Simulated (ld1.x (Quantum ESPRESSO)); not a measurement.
## U TM: all-electron and pseudo phase curves

U, norm-conserving Troullier–Martins (Kleinman–Bylander form), made with ld1.x (Quantum ESPRESSO) 7.5 (PBE, scalar-relativistic). Core [Rn], reference 5f3 6d1 7s2 7p0. Waves: 7s (bound): rc 3.85 bohr; 7p (bound, empty): rc 4.15 bohr; 6d (bound): rc 2.90 bohr; 5f (bound): rc 1.75 bohr. Local part: all-electron potential smoothed inside 1.95 bohr (lloc = -1). Core correction: none.

The phase is arctan(r·u′/u) with u = r·R(r), unwrapped; energies in Ry, scanned from -2 to 5 Ry. A pole is an energy at which the radial function vanishes at the test radius. The pseudo phase is shifted by a multiple of π to meet the all-electron one at the reference energy, and phase errors are pseudo minus all-electron; the curves can meet again beyond the range given. Levels narrower than the energy grid can be missing from the lists of poles. n/a: not evaluated, since a narrow level or a reset projector energy made the automatic matching unsafe.

```
channel  radius (bohr)  reference energy (Ry)  poles, all-electron      poles, pseudo  unbroken range about the reference energy with phases within 0.05 rad  phase error 1 Ry above the reference energy (rad)
      s           4.52                  -0.31           0.16, 3.10   0.12, 0.66, 3.51                                                              below 0.3                                             -2.987
      p           4.52                  -0.08           0.91, 4.17         0.67, 1.95                                                                    n/a                                                n/a
      d           4.52                  -0.17           0.01, 2.20   0.01, 2.09, 4.68                                                              below 0.8                                             -0.065
      f           4.52                  -0.25    -0.23, 1.56, 4.25  -0.23, 1.58, 4.37                                                              below 2.5                                             +0.014
```

Note: ghost states, extra bound levels that the all-electron valence spectrum of the same l lacks: s at -105.6 eV, p at -52.4 eV. A true bound ghost makes a file unfit for plane-wave use.

Phases in the p channel:

| E (Ry) | all-electron | pseudo |
| --- | --- | --- |
| -2.00 | 1.393 | -1.741 |
| -1.52 | -1.754 | -1.771 |
| -1.04 | -1.817 | -1.824 |
| -0.56 | -1.948 | -1.954 |
| -0.08 | -2.768 | -2.768 |
| 0.40 | -4.481 | -4.523 |
| 0.88 | -4.704 | -4.859 |
| 1.36 | -4.812 | -7.602 |
| 1.84 | -4.966 | -7.832 |
| 2.32 | -5.957 | -7.915 |
| 2.80 | -7.570 | -8.010 |
| 3.28 | -7.748 | -8.316 |
| 3.76 | -7.816 | -10.485 |
| 4.24 | -7.859 | -10.846 |
| 4.72 | -7.898 | -10.932 |

The phases are scanned on a grid, which can step over a narrow ghost, so a range of agreement may be shorter than given.

The calculation behind this took 4.2 s on one thread (processor not recorded).
